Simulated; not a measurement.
Values are calculated unless marked as measured or tabulated.
Q: The mean radii <r> (bohr) of the occupied orbitals of an atom or ion are listed with their occupations. Level of theory: Dirac Kohn-Sham, BLYP, spin-unpolarised, spherical densities, finite nucleus; Fermi nuclear charge, rms radius of each element as measured or else 0.836 A^(1/3) + 0.57 fm (a radial shooting solver on a logarithmic mesh with Libxc functionals).

orbital      occ.      <r>
1s1/2           2  0.01260
2s1/2           2  0.05203
2p1/2           2  0.04176
2p3/2           4  0.05270
3s1/2           2   0.1358
3p1/2           2   0.1271
3p3/2           4   0.1467
3d3/2           4   0.1260
3d5/2           6   0.1317
4s1/2           2   0.2937
4p1/2           2   0.2909
4p3/2           4   0.3288
4d3/2           4   0.3234
4d5/2           6   0.3344
4f5/2           6   0.3189
4f7/2           8   0.3242
5s1/2           2   0.6015
5p1/2           2   0.6211
5p3/2           4   0.7007
5d3/2           4   0.7705
5d5/2           6   0.7976
6s1/2           2    1.300
6p1/2           2    1.429
6p3/2           4    1.647
5f5/2           3    1.105
5f7/2           4    1.132
6f5/2    0.428571    4.373
6f7/2    0.571429    4.417

Name the element and its charge. Open shells, if any, are shared by 2j + 1.

A: Z = 97, berkelium, charge +3: Bk3+ in [Rn] 5f7 6f1. The 1s radius gives Z: for a bare nucleus <r> = (2 gamma + 1)/(2Z) with gamma = sqrt(1 - (Z/c)^2), 0.01244 bohr for Z = 97, and screening makes it slightly larger (0.01260 here). The occupations add up to 94, and the charge is Z minus that.

Cost: the calculation behind this took 0.24 s of wall time on one thread (processor not recorded).
